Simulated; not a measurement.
Results of a calculation; reference values are marked as such.
La+, 56 electrons, occupied as [Xe] 5d1 6d1 (not the ground configuration).

Level of theory: scalar-relativistic Kohn-Sham, exchange-only B88, spin-polarised, spherical densities, finite nucleus; open shells are filled with parallel spins first (spin-orbit coupling, left out, can overturn this in heavy ions); Fermi nuclear charge, rms radius 4.855 fm (a radial shooting solver on a logarithmic mesh with Libxc functionals).

Energy parts (hartree):
part                   energy
total              -8490.3537
kinetic             8982.9876
electron-nucleus  -20533.7488
Hartree             3261.1346
exchange            -200.7272

Orbitals (lengths in bohr, moments of r in powers of bohr; r(90%) holds 90 % of the orbital's charge):
orbital  occ.  eigenvalue (hartree)      <r^4>      <r>  r(90%)
1s up       1             -1424.442  1.918e-06  0.02507  0.0452
1s down     1             -1424.442  1.918e-06  0.02507  0.0452
2s up       1             -226.9897  0.0003185   0.1074   0.166
2s down     1             -226.9884  0.0003185   0.1074   0.166
2p up       3             -203.4953  0.0002325  0.09424   0.153
2p down     3             -203.4944  0.0002325  0.09424   0.153
3s up       1             -48.75234    0.01308   0.2852   0.419
3s down     1             -48.75178    0.01308   0.2852   0.419
3p up       3             -41.24946    0.01368   0.2832   0.424
3p down     3             -41.24884    0.01368   0.2832   0.424
3d up       5             -30.46180    0.01146   0.2600   0.407
3d down     5             -30.46079    0.01146   0.2600   0.407
4s up       1             -10.05569     0.3391   0.6542   0.940
4s down     1             -10.05372     0.3391   0.6543   0.940
4p up       3              -7.61551     0.4463   0.6932    1.01
4p down     3              -7.61373     0.4463   0.6932    1.01
4d up       5              -4.08455     0.7626   0.7678    1.15
4d down     5              -4.08273     0.7607   0.7677    1.15
5s up       1              -1.70953      10.93    1.559    2.24
5s down     1              -1.69327      10.68    1.551    2.22
5p up       3              -1.10382      20.51    1.803    2.62
5p down     3              -1.08089      19.87    1.789    2.60
5d up       1              -0.37824      123.6    2.688    4.10
5d down     0              -0.34284      114.5    2.652    4.05
6d up       1              -0.12770       5750    7.597    10.7

The highest occupied level is 6d up at -3.475 eV. The configuration is held as typed, so some empty levels lie below it. Summed over all electrons, <r^2> = 112.5 bohr^2, which gives a Langevin (diamagnetic) susceptibility term of -89.1 x 10^-6 cm^3/mol. The electron density at the nucleus is 3.649e+05 e/bohr^3 (large components only). Spin moment in Bohr magnetons: 2.

Time and hardware: the calculation behind this took 0.36 s on one thread (processor not recorded).
